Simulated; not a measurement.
Consider the ligand exchange at a Ge–C bond: `[NH2][GeH2][CH2][SiH3]` + `N[SiH](O)Cl` → `[NH2][GeH2][O][SiH](N)Cl` + `C[SiH3]`.

Isolated molecules relaxed with PBE0-D4/def2-TZVP; ΔE leaves out vibrations. CBS: MP2 limit from def2 TZ/QZ plus the TZ coupled-cluster correction, frozen cores. This one scheme is used for every species. Functionals use def2-TZVPP. B3LYP here is the variant with VWN-RPA as its local correlation; programs differ in this. For Ge outer-core shells are correlated without core-valence functions, which leaves a few kJ/mol of doubt a bond. Scalar relativity is left out up to krypton. One conformer a species, not always the lowest.

`[NH2][GeH2][CH2][SiH3]`:

Z-matrix (Å, degrees):
```
Ge
C 1 1.952
N 1 1.845 2 106.7
H 1 1.550 2 110.3 3 124.1
H 1 1.539 2 111.1 3 -114.7
Si 2 1.873 1 113.0 3 36.8
H 2 1.094 1 108.2 3 158.4
H 2 1.094 1 109.3 3 -85.5
H 3 1.011 1 114.7 2 69.9
H 3 1.010 1 114.3 2 -164.2
H 6 1.491 2 109.9 1 167.8
H 6 1.485 2 111.0 1 -73.0
H 6 1.487 2 110.8 1 48.6
```

`N[SiH](O)Cl`:

Cartesian coordinates in Å:
```
N 0.986 -0.124 0.684
Si -0.263 -0.189 -0.467
O -1.696 0.223 0.195
Cl 0.330 1.116 -1.943
H 1.921 0.134 0.415
H 0.970 -0.700 1.510
H -0.532 -1.490 -1.106
H -1.716 1.031 0.712
```

`[NH2][GeH2][O][SiH](N)Cl`:

Cartesian coordinates in Å:
```
N -1.214 1.714 -0.300
Ge 0.604 1.654 -0.269
O 1.262 0.002 -0.560
Si 0.569 -1.429 -0.295
N -0.220 -1.435 1.225
Cl -0.937 -1.843 -1.646
H -1.646 1.116 0.392
H -1.625 1.514 -1.201
H 1.092 2.056 1.128
H 1.165 2.505 -1.411
H 1.606 -2.459 -0.506
H 0.328 -1.321 2.064
H -0.984 -2.074 1.377
```

`C[SiH3]`:

Z-matrix (Å, degrees):
```
C
Si 1 1.871
H 1 1.092 2 110.8
H 1 1.092 2 110.8 3 -120.0
H 1 1.092 2 110.8 3 120.0
H 2 1.488 1 110.7 3 -179.9
H 2 1.488 1 110.7 3 -59.9
H 2 1.488 1 110.7 3 60.1
```

CCSD(T)/CBS gives -66.2 kJ/mol.

Another level gave -63.1 kJ/mol. Which?
A. HF/def2-TZVPP
B. PBE0/def2-TZVPP
C. r2SCAN/def2-TZVPP
D. B3LYP-D4/def2-TZVPP

B. PBE0 -63.1, r2SCAN -71.1, HF/def2-TZVPP -83.3, B3LYP-D4 -75.2 kJ/mol.

Largest T1 diagnostic among the species: 0.011.

In def2-TZVPP, CCSD(T) changes the Hartree–Fock value by +13.6 kJ/mol (the triples alone add +0.3 kJ/mol) and MP2 changes it by +14.7 kJ/mol. The D4 term adds −3.4 kJ/mol with B3LYP and −2.3 kJ/mol with PBE0; it sums over pairs of atoms, weighted by their polarisabilities, and B3LYP, whose exchange is more repulsive, gets the larger term.

CCSD(T)/CBS has its own doubt, a few kJ/mol and more with outer-core shells, so smaller differences from it don't rank the levels.

Wall-clock times of runs on species here (8 to 13 atoms): PBE0-D4/def2-TZVPP single point (4 runs), 0.7 to 7.5 s each on 2 to 4 threads, plus one NVIDIA H100 GPU for one of the runs; B3LYP-D4/def2-TZVPP single point (4 runs), 0.9 to 7 s each on 2 to 4 threads, plus one NVIDIA H100 GPU for one of the runs; PBE0-D4/def2-TZVP relaxation (4 runs), 2.9 to 48 s each on 2 to 4 threads, plus one NVIDIA H100 GPU for one of the runs; CCSD(T)/def2-TZVPP single point (4 runs), 3.9 s to 5.2 min each on 2 to 4 threads, plus one NVIDIA H100 GPU for one of the runs; PBE0-D4/def2-TZVP vibrational analysis (2 runs), 18 s to 2.2 min each on 2 to 4 threads. They ran on various AMD EPYC and Arm Neoverse processors (where recorded). Some hosts and some GPUs were shared with other jobs. The program was a development build.
